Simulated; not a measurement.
Consider the silylene formation by 1,1-elimination: `[OH][InH][S][SiH2]F` → `[OH][InH][SH]` + `F[SiH]`.

Gas-phase electronic energies from the program, PBE0-D4/def2-TZVP geometries. CCSD(T)/CBS is the MP2 limit (def2-TZVPP, def2-QZVPP) plus CCSD(T) − MP2 in def2-TZVPP, frozen cores. This one scheme is used for every species. DFT in def2-TZVPP. B3LYP here is the variant with VWN-RPA as its local correlation; programs differ in this. def2 core potentials past Kr. For In outer-core shells are correlated without core-valence functions, which leaves a few kJ/mol of doubt a bond. One conformer a species, not always the lowest. Close contacts that the SMILES don't draw, and that count in the energies: F···In 2.62 Å in `[OH][InH][S][SiH2]F`.

| level | ΔE (eV) | difference from CCSD(T)/CBS |
| --- | --- | --- |
| PBE-D4 | 2.81 | -0.11 |
| r2SCAN-D4 | 3.08 | 0.16 |
| PBE0-D4 | 2.96 | 0.04 |
| B3LYP-D4 | 2.74 | -0.18 |
| B2PLYP | 2.75 | -0.17 |
| r2SCAN | 3.06 | 0.14 |
| PBE0 | 2.86 | -0.06 |
| HF/def2-TZVPP | 2.70 | -0.22 |
| SCS-MP2/def2-TZVPP | 2.88 | -0.04 |
| CCSD(T)/def2-TZVPP | 2.79 | -0.13 |
| HF/def2-QZVPP | 2.70 | -0.22 |
| MP2/def2-QZVPP | 3.09 | 0.17 |
| SCS-MP2/def2-QZVPP | 2.95 | 0.03 |
| HF/CBS(def2) | 2.70 | -0.22 |
| MP2/CBS(def2) | 3.15 | 0.23 |
| CCSD/CBS(def2) | 2.87 | -0.05 |
| CCSD(T)/CBS | 2.92 | 0 |

Largest T1 diagnostic among the species: 0.016.

The D4 term adds +0.18 eV with B3LYP and +0.10 eV with PBE0; it sums over pairs of atoms, weighted by their polarisabilities, and B3LYP, whose exchange is more repulsive, gets the larger term. From PBE to PBE0 (25 % exact exchange), in def2-TZVPP and without D4, ΔE moves by +0.17 eV.

CCSD(T)/CBS has its own doubt, a few kJ/mol and more with outer-core shells, so smaller differences from it don't rank the levels.

Wall times of runs on species here (3 to 9 atoms): PBE0-D4/def2-TZVPP single point (3 runs), 0.4 to 5 s each on 2 to 4 threads; B3LYP-D4/def2-TZVPP single point (3 runs), 0.5 to 7.5 s each on 2 to 4 threads; CCSD(T)/def2-QZVPP single point (2 runs), 3.9 to 4.4 s each on 2 threads, plus one NVIDIA H100 GPU for one of the runs; PBE0-D4/def2-TZVP vibrational analysis (2 runs), 3.7 s to 3 min each on 2 to 4 threads. They ran on AMD EPYC 7R13 or Arm Neoverse V2 (where recorded). Some hosts and some GPUs were shared, so the times are rough. The program was a development build.
